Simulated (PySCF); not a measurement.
PySCF input for B(H)3(CO) cation (CH3BO), SMILES B.[C-]#[O+] (of its parts, which are bonded in the computed structure), charge +1, multiplicity 2, TDA-ωB97X/def2-SVPD. Geometry: ωB97X-D3(BJ)/def2-TZVP. A frequency run showed that this geometry is not a minimum. The multiplicity is an assumed one; other spin states were not compared. The isomer is the one that the SMILES or the coordinates give; other isomers of the formula were not compared.

```python
import numpy as np
from pyscf import gto, scf, dft, tdscf

mol = gto.M(
    atom='''
    B    -1.32673653   -0.11019868   -0.00000000
    H    -1.76691533   -0.26132232   -1.11941838
    H    -2.10710951    0.90014254   -0.00000000
    H    -1.76691533   -0.26132232    1.11941838
    O     1.35262031    0.02253504   -0.00000000
    C     0.24227673   -0.00113080    0.00000000
    ''',
    basis='def2-SVPD',
    charge=1,
    spin=1,
    max_memory=1600,
    verbose=4,
)
mf = dft.UKS(mol, xc='wb97x').density_fit(auxbasis='def2-universal-jkfit')
mf.grids.level = 3
mf.conv_tol = 1e-9
mf.max_cycle = 100
mf.kernel()
fine, coarse = mf.grids, dft.Grids(mol).set(level=1).build(with_non0tab=True)
for _ in range(3):  # follow internal instabilities
    mf.grids = coarse
    mo, _, stable, _ = mf.stability(return_status=True, nroots=4)
    mf.grids = fine
    if stable:
        break
    mf.kernel(mf.make_rdm1(mo, mf.mo_occ))
mf.grids = dft.Grids(mol).set(level=1).build(with_non0tab=True)  # coarser grid for the response kernel
td = tdscf.TDA(mf)
td.nstates = 10
td.conv_tol = 1e-4
td.positive_eig_threshold = 1e-6
td.kernel(x0=td.get_init_guess(mf, 15))
td.analyze()
```

Output:

```
PySCF version 2.14.0

[INPUT] verbose = 4
[INPUT] num. atoms = 6
[INPUT] num. electrons = 21
[INPUT] charge = 1
[INPUT] spin (= nelec alpha-beta = 2S) = 1
[INPUT] symmetry False subgroup None
[INPUT] Mole.unit = angstrom
[INPUT] Symbol           X                Y                Z      unit          X                Y                Z       unit  Magmom
[INPUT]  1 B     -1.326736530000  -0.110198680000   0.000000000000 AA   -2.507168681156  -0.208245324489   0.000000000000 Bohr   0.0
[INPUT]  2 H     -1.766915330000  -0.261322320000  -1.119418380000 AA   -3.338986058995  -0.493827615036  -2.115394157004 Bohr   0.0
[INPUT]  3 H     -2.107109510000   0.900142540000   0.000000000000 AA   -3.981859888366   1.701022873670   0.000000000000 Bohr   0.0
[INPUT]  4 H     -1.766915330000  -0.261322320000   1.119418380000 AA   -3.338986058995  -0.493827615036   2.115394157004 Bohr   0.0
[INPUT]  5 O      1.352620310000   0.022535040000   0.000000000000 AA    2.556081936424   0.042585053806   0.000000000000 Bohr   0.0
[INPUT]  6 C      0.242276730000  -0.001130800000   0.000000000000 AA    0.457836666055  -0.002136902302   0.000000000000 Bohr   0.0

nuclear repulsion = 55.9076604066202
number of shells = 37
number of NR pGTOs = 123
number of NR cGTOs = 87
basis = def2-SVPD
ecp = {}


[settings echo left out]
init E= -140.062301635352
  alpha nocc = 11  HOMO = -0.272257734852037  LUMO = -0.0419237035758231
  beta  nocc = 10  HOMO = -0.422156488336234  LUMO = -0.272257734852038

WARN: HOMO -0.272257734852037 >= LUMO -0.272257734852038

cycle= 1 E= -139.290218625195  delta_E= 0.772  |g|= 0.484  |ddm|= 1.85
  alpha nocc = 11  HOMO = -0.723991123084387  LUMO = -0.276957919506221
  beta  nocc = 10  HOMO = -0.784987404288621  LUMO = -0.439559268824731
  HOMO = -0.723991123084  LUMO = -0.439559268825  gap/eV = 7.73978
cycle= 2 E= -139.207143652058  delta_E= 0.0831  |g|= 0.764  |ddm|= 0.86
  alpha nocc = 11  HOMO = -0.690707352661032  LUMO = -0.250586434380136
  beta  nocc = 10  HOMO = -0.757388113804971  LUMO = -0.395283570330985
  HOMO = -0.690707352661  LUMO = -0.395283570331  gap/eV = 8.03889
cycle= 3 E= -139.417698461174  delta_E= -0.211  |g|= 0.054  |ddm|= 0.546
  alpha nocc = 11  HOMO = -0.671380151932805  LUMO = -0.213265327206471
  beta  nocc = 10  HOMO = -0.737408570003897  LUMO = -0.36906778083895
  HOMO = -0.671380151933  LUMO = -0.369067780839  gap/eV = 8.22634
cycle= 4 E= -139.419112664353  delta_E= -0.00141  |g|= 0.013  |ddm|= 0.153
  alpha nocc = 11  HOMO = -0.669358219664553  LUMO = -0.214374830101572
  beta  nocc = 10  HOMO = -0.733391209744588  LUMO = -0.36403312026398
  HOMO = -0.669358219665  LUMO = -0.364033120264  gap/eV = 8.30832
cycle= 5 E= -139.419280200537  delta_E= -0.000168  |g|= 0.00298  |ddm|= 0.0508
  alpha nocc = 11  HOMO = -0.670439238839922  LUMO = -0.213930573508485
  beta  nocc = 10  HOMO = -0.733842461935689  LUMO = -0.364398345682857
  HOMO = -0.67043923884  LUMO = -0.364398345683  gap/eV = 8.32780
cycle= 6 E= -139.419295249415  delta_E= -1.5e-05  |g|= 0.00127  |ddm|= 0.00764
  alpha nocc = 11  HOMO = -0.670353923926407  LUMO = -0.214294490698935
  beta  nocc = 10  HOMO = -0.733513376945087  LUMO = -0.364033390841918
  HOMO = -0.670353923926  LUMO = -0.364033390842  gap/eV = 8.33541
cycle= 7 E= -139.419298817108  delta_E= -3.57e-06  |g|= 0.000504  |ddm|= 0.0034
  alpha nocc = 11  HOMO = -0.670514214165752  LUMO = -0.214380944386043
  beta  nocc = 10  HOMO = -0.73358222994041  LUMO = -0.364051663034525
  HOMO = -0.670514214166  LUMO = -0.364051663035  gap/eV = 8.33927
cycle= 8 E= -139.419299614015  delta_E= -7.97e-07  |g|= 0.000213  |ddm|= 0.0017
  alpha nocc = 11  HOMO = -0.670503952155945  LUMO = -0.214382254084693
  beta  nocc = 10  HOMO = -0.733556131856557  LUMO = -0.364017803382388
  HOMO = -0.670503952156  LUMO = -0.364017803382  gap/eV = 8.33991
cycle= 9 E= -139.41929976526  delta_E= -1.51e-07  |g|= 9.61e-05  |ddm|= 0.000652
  alpha nocc = 11  HOMO = -0.670506310376101  LUMO = -0.214395255221742
  beta  nocc = 10  HOMO = -0.733564543732963  LUMO = -0.36402062341961
  HOMO = -0.670506310376  LUMO = -0.36402062342  gap/eV = 8.33990
cycle= 10 E= -139.419299799241  delta_E= -3.4e-08  |g|= 3.33e-05  |ddm|= 0.000362
  alpha nocc = 11  HOMO = -0.670507597388645  LUMO = -0.214393116084538
  beta  nocc = 10  HOMO = -0.733565818983452  LUMO = -0.364021639948513
  HOMO = -0.670507597389  LUMO = -0.364021639949  gap/eV = 8.33991
cycle= 11 E= -139.419299803001  delta_E= -3.76e-09  |g|= 1.43e-05  |ddm|= 0.000125
  alpha nocc = 11  HOMO = -0.670506935494338  LUMO = -0.21439213096303
  beta  nocc = 10  HOMO = -0.733565254880817  LUMO = -0.364021146784914
  HOMO = -0.670506935494  LUMO = -0.364021146785  gap/eV = 8.33990
cycle= 12 E= -139.419299803624  delta_E= -6.23e-10  |g|= 9.34e-06  |ddm|= 4.42e-05
  alpha nocc = 11  HOMO = -0.670507614983381  LUMO = -0.214392965139973
  beta  nocc = 10  HOMO = -0.733565491518208  LUMO = -0.364022196043127
  HOMO = -0.670507614983  LUMO = -0.364022196043  gap/eV = 8.33989
Extra cycle  E= -139.419299803692  delta_E= -6.78e-11  |g|= 1.12e-05  |ddm|= 1.66e-05
converged SCF energy = -139.419299803692  <S^2> = 0.75519574  2S+1 = 2.005189
tot grids = 22960
uhf_internal: lowest eigs of H = [0.22581926 0.3674351  0.38212569 0.44627562]
<class 'pyscf.df.df_jk.DFUKS'> wavefunction is stable in the internal stability analysis
tot grids = 22960
Overwritten attributes  positive_eig_threshold  of <class 'pyscf.tdscf.uks.TDA'>


******** <class 'pyscf.tdscf.uks.TDA'> for <class 'pyscf.df.df_jk.DFUKS'> ********
nstates = 10
deg_eia_thresh = 1.000e-03
wfnsym = None
conv_tol = 0.0001
eigh lindep = 1e-12
eigh level_shift = 0
eigh max_cycle = 100


Excitation energies (eV)
[3.22979125 5.56758407 6.25938701 6.33413732 7.43114528 7.46043739
 7.7871817  8.05035167 8.48331183 8.89249028]

** Excitation energies and oscillator strengths **
Excited State   1:      3.22979 eV    383.88 nm  f=0.0148
      10b ->   11b     -0.98180
Excited State   2:      5.56758 eV    222.69 nm  f=0.0264
      11a ->   12a     -0.61484
       9b ->   11b     -0.75518
Excited State   3:      6.25939 eV    198.08 nm  f=0.0694
       7a ->   12a      0.10608
      11a ->   12a      0.72948
       9b ->   11b     -0.61448
      10b ->   12b     -0.19117
Excited State   4:      6.33414 eV    195.74 nm  f=0.0050
      11a ->   13a     -0.98130
      10b ->   13b      0.11299
Excited State   5:      7.43115 eV    166.84 nm  f=0.0181
       7a ->   12a      0.34737
       8a ->   13a      0.26867
       9a ->   12a     -0.14531
      10a ->   13a      0.23571
      11a ->   12a     -0.15298
       7b ->   12b     -0.10151
       8b ->   11b      0.70504
       8b ->   13b     -0.40515
Excited State   6:      7.46044 eV    166.19 nm  f=0.0010
       8a ->   12a     -0.12645
      10a ->   12a     -0.39534
      11a ->   13a      0.11352
       7b ->   11b     -0.62339
       7b ->   13b      0.31391
      10b ->   13b      0.54496
Excited State   7:      7.78718 eV    159.22 nm  f=0.0078
       8a ->   13a     -0.22610
      10a ->   13a     -0.49001
       7b ->   12b      0.29633
       8b ->   11b      0.24982
      10b ->   12b      0.71406
Excited State   8:      8.05035 eV    154.01 nm  f=0.0071
      10a ->   12a      0.77031
       7b ->   11b     -0.53189
       7b ->   13b      0.24058
      10b ->   13b     -0.17435
      10b ->   15b     -0.10678
Excited State   9:      8.48331 eV    146.15 nm  f=0.0268
       8a ->   12a      0.21169
      10a ->   12a      0.41437
       7b ->   11b      0.30554
       7b ->   13b     -0.13386
       8b ->   12b     -0.10436
      10b ->   13b      0.78936
Excited State  10:      8.89249 eV    139.43 nm  f=0.0109
       9a ->   12a      0.46558
      10a ->   13a      0.19161
      11a ->   15a     -0.14681
       5b ->   11b     -0.23546
       6b ->   11b     -0.59497
       6b ->   13b      0.22795
       7b ->   12b      0.12839
       9b ->   13b     -0.41513
      10b ->   12b      0.10958

** Transition electric dipole moments (AU) **
state          X           Y           Z        Dip. S.      Osc.
  1         0.0000     -0.0000      0.4330      0.1875      0.0148
  2         0.3827      0.2165     -0.0000      0.1933      0.0264
  3        -0.5606      0.3717     -0.0000      0.4525      0.0694
  4        -0.0000      0.0000      0.1802      0.0325      0.0050
  5         0.2906     -0.1226     -0.0000      0.0995      0.0181
  6        -0.0000      0.0000     -0.0748      0.0056      0.0010
  7        -0.2012     -0.0174      0.0000      0.0408      0.0078
  8        -0.0000     -0.0000     -0.1900      0.0361      0.0071
  9         0.0000      0.0000     -0.3590      0.1288      0.0268
 10        -0.1911      0.1162     -0.0000      0.0500      0.0109

** Transition velocity dipole moments (imaginary part, AU) **
state          X           Y           Z        Dip. S.      Osc.
  1         0.0000      0.0000     -0.0256      0.0007      0.0037
  2         0.0451      0.0057     -0.0000      0.0021      0.0067
  3        -0.0701      0.0341     -0.0000      0.0061      0.0176
  4        -0.0000      0.0000      0.0017      0.0000      0.0000
  5         0.0309     -0.0136      0.0000      0.0011      0.0028
  6        -0.0000      0.0000     -0.0089      0.0001      0.0002
  7        -0.0369     -0.0048      0.0000      0.0014      0.0032
  8        -0.0000      0.0000     -0.0192      0.0004      0.0008
  9        -0.0000      0.0000     -0.0448      0.0020      0.0043
 10        -0.0330      0.0228     -0.0000      0.0016      0.0033

** Transition magnetic dipole moments (imaginary part, AU) **
state          X           Y           Z
  1        -0.8445      0.0489      0.0000
  2        -0.0000      0.0000      0.4783
  3         0.0000     -0.0000      0.3926
  4        -0.2131      0.1561      0.0000
  5        -0.0000      0.0000     -0.0608
  6         0.0603      0.0259      0.0000
  7         0.0000     -0.0000      0.0097
  8        -0.0294      0.0260     -0.0000
  9        -0.0934      0.1619      0.0000
 10        -0.0000      0.0000      0.3159
```

The run converged.

Cost: roughly 50 core-seconds.
